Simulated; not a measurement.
Reactions of CF$_{3}$NOSn, SMILES `O=C=[N][Sn]([F])([F])[F]`.

Computed with an electronic-structure code on PBE0-D4/def2-TZVP structures; ΔE is electronic, products minus reactants. CBS: MP2 limit from def2 TZ/QZ plus the TZ coupled-cluster correction, frozen cores. This one scheme is used for every species, atoms too. Functionals use def2-TZVPP. No spin–orbit coupling; open shells (•) take unrestricted orbitals. Spin–orbit coupling would lower the free atoms: a little for C, F, O; strongly for Sn. def2 core potentials past Kr. Bonds to Br, Ge, Se, Sn are less sure, by a few kJ/mol each and by 10 to 20 or more in all where they break to atoms, as the def2 sets lack core-valence functions. Scalar relativity is left out up to krypton. Each species was taken in one conformer, which may not be the lowest.

| reaction | CCSD(T)/CBS(def2) (kJ/mol) |
| --- | --- |
| `O=C=[N][Sn]([F])([F])[F]` → C• + 3 F• + N• + O• + Sn• | 2973 |
| `O=C=[N][Sn]([F])([F])[F]` + HBr → `[F][Sn]([F])([F])[Br]` + `N=C=O` | -60 |
| `O=C=[N][Sn]([F])([F])[F]` + `[F][GeH2][O][SiH3]` → `O=C=[N][SnH]([F])[F]` + `[F][GeH]([F])[O][SiH3]` | ? |
| `O=C=[N][Sn]([F])([F])[F]` + H₂Se → `[F][Sn]([F])([F])[SeH]` + `N=C=O` | -53 |
| `O=C=[N][Sn]([F])([F])[F]` + H–F → `[F][Sn]([F])([F])[F]` + `N=C=O` | ? |
| `O=C=[N][Sn]([F])([F])[F]` + NH₃ → `[NH2][Sn]([F])([F])[F]` + `N=C=O` | ? |
| `O=C=[N][Sn]([F])([F])[F]` + H₂ → `O=C=[N][SnH]([F])[F]` + H–F | 8 |
| `O=C=[N][Sn]([F])([F])[F]` + H₂S → `[F][Sn]([F])([F])[SH]` + `N=C=O` | -31 |
| `O=C=[N][Sn]([F])([F])[F]` + `CNC` → `C[N](C)[Sn]([F])([F])[F]` + `N=C=O` | 20 |

Fill in the missing values. (Estimate.)

Computed: `O=C=[N][Sn]([F])([F])[F]` + `[F][GeH2][O][SiH3]` → `O=C=[N][SnH]([F])[F]` + `[F][GeH]([F])[O][SiH3]`: -44.5 kJ/mol; `O=C=[N][Sn]([F])([F])[F]` + H–F → `[F][Sn]([F])([F])[F]` + `N=C=O`: +4.8 kJ/mol; `O=C=[N][Sn]([F])([F])[F]` + NH₃ → `[NH2][Sn]([F])([F])[F]` + `N=C=O`: +23.2 kJ/mol.

Largest T1 diagnostic: 0.018, for `N=C=O`.

Wall-clock times of runs on species here (2 to 13 atoms): PBE0-D4/def2-TZVPP single point (18 runs), 0.05 to 10 s each on 2 to 4 threads, plus one NVIDIA H100 GPU for one of the runs; PBE0-D4/def2-TZVP vibrational analysis (17 runs), 0.15 s to 2.2 min each on 2 to 4 threads, plus one NVIDIA H100 GPU for 2 of the runs. They ran on various AMD EPYC and Arm Neoverse processors (where recorded). Some hosts and some GPUs were shared, so the times are rough. The program was a development build.
